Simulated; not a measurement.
A set of 12 reactions (ligand exchange), with CCSD(T)/CBS values in kJ/mol:

```json
{"reaction": "`CB[CH2][AlH2]` + H₂Te → `CB[TeH]` + `[CH3][AlH2]`", "ΔE": "-41.5"}
{"reaction": "`C[SiH](F)F` + HCl → `C[SiH](F)Cl` + H–F", "ΔE": "46.0"}
{"reaction": "`BB(N)[SiH3]` + `[OH][GaH][SH]` → `[SiH3][O][GaH][SH]` + `BBN`", "ΔE": "-111.8"}
{"reaction": "`C[Si](O)(F)[SiH3]` + H₂S → `C[Si](F)([SiH3])S` + H₂O", "ΔE": "36.7"}
{"reaction": "`O[SiH2]O[SiH2]S` + H₂Te → `S[SiH2][TeH]` + `O[SiH2]O`", "ΔE": "55.1"}
{"reaction": "`B[SiH2]C(F)Cl` + HBr → `B[SiH2]Br` + `FCCl`", "ΔE": "-113.6"}
{"reaction": "`COB([SiH3])Cl` + `OCO` → `OCO[SiH3]` + `COBCl`", "ΔE": "-89.0"}
{"reaction": "`C#CC(=C)[SiH3]` + `OB(F)F` → `FB(F)O[SiH3]` + `C#CC=C`", "ΔE": "-85.4"}
{"reaction": "`[CH3][Ge][Cl]` + NH₃ → `[NH2][Ge][Cl]` + CH₄", "ΔE": "-95.5"}
{"reaction": "`S[SiH](Cl)Cl` + `N[SiH](O)O` → `O[SiH](O)N[SiH](Cl)Cl` + H₂S", "ΔE": "-18.3"}
{"reaction": "`BOB[SiH3]` + `[OH][Mg][Cl]` → `[SiH3][O][Mg][Cl]` + `BOB`", "ΔE": "-145.9"}
{"reaction": "`OCSP` + `N=C(F)F` → `FC(F)=NP` + `OCS`", "ΔE": "45.1"}
```

Calculated with an electronic-structure code (gas phase, PBE0-D4/def2-TZVP geometries, no zero-point term in ΔE). CCSD(T)/CBS adds triple-zeta CCSD(T) − MP2 to the extrapolated MP2 energy (def2 sets, frozen cores). This one scheme is used for every species. DFT in def2-TZVPP. Elements past krypton have def2 core potentials. For Br, Ga, Ge, Mg, Te outer-core shells are correlated without core-valence functions, which leaves a few kJ/mol of doubt a bond. Scalar relativity is left out up to krypton. One conformer a species, not always the lowest.

**Question.** Give the mean, mean absolute and largest difference (level minus CCSD(T)/CBS, kJ/mol) for: r2SCAN-D4, PBE0-D4, ωB97X-V, ωB97M-V, PBE, r2SCAN, PBE0, HF/def2-TZVPP, MP2/def2-TZVPP, SCS-MP2/def2-TZVPP, CCSD/def2-TZVPP, CCSD(T)/def2-TZVPP, SCS-MP2/def2-QZVPP, HF/CBS(def2). (Estimate.)

**Answer.** The calculation gave: 
| level | mean | mean absolute | largest |
| --- | --- | --- | --- |
| r2SCAN-D4 | 2.4 | 3.7 | 9.5 |
| PBE0-D4 | 3.9 | 7.4 | 16.9 |
| ωB97X-V | 1.6 | 3.3 | 7.8 |
| ωB97M-V | 1.4 | 3.1 | 10.1 |
| PBE | 6.7 | 11.2 | 28.7 |
| r2SCAN | 2.3 | 3.6 | 9.7 |
| PBE0 | 3.8 | 7.1 | 16.9 |
| HF/def2-TZVPP | -7.2 | 17.9 | -33.5 |
| MP2/def2-TZVPP | -2.4 | 3.0 | -7.2 |
| SCS-MP2/def2-TZVPP | -2.7 | 6.0 | -12.0 |
| CCSD/def2-TZVPP | 0.6 | 4.9 | 10.1 |
| CCSD(T)/def2-TZVPP | 1.5 | 2.9 | 7.6 |
| SCS-MP2/def2-QZVPP | -3.7 | 5.4 | -12.5 |
| HF/CBS(def2) | -7.7 | 19.4 | -35.9 |

The largest T1 diagnostic in the set is 0.014, for `BB(N)[SiH3]` (customary mark 0.02).

CCSD(T)/CBS is a level of theory with its own doubt, and the functionals carry their triple-zeta basis error, so these figures describe this set and don't rank the functionals.

Wall-clock times of runs on species here (2 to 12 atoms): PBE0-D4/def2-TZVPP single point (46 runs), 0.15 to 7 s each on 2 to 4 threads, plus one NVIDIA H100 GPU for one of the runs; wB97X-V/def2-TZVPP single point (46 runs), 0.4 to 16 s each on 2 to 4 threads, plus one NVIDIA H100 GPU for one of the runs; PBE0-D4/def2-TZVP relaxation (45 runs), 0.6 to 98 s each on 2 to 4 threads, plus one NVIDIA H100 GPU for 2 of the runs; PBE0-D4/def2-TZVP vibrational analysis (40 runs), 0.8 s to 5.7 min each on 2 to 4 threads, plus one NVIDIA H100 GPU for one of the runs. They ran on various AMD EPYC, Arm Neoverse and Intel Xeon processors (where recorded). Some hosts and some GPUs were shared with other jobs. The program was a development build.
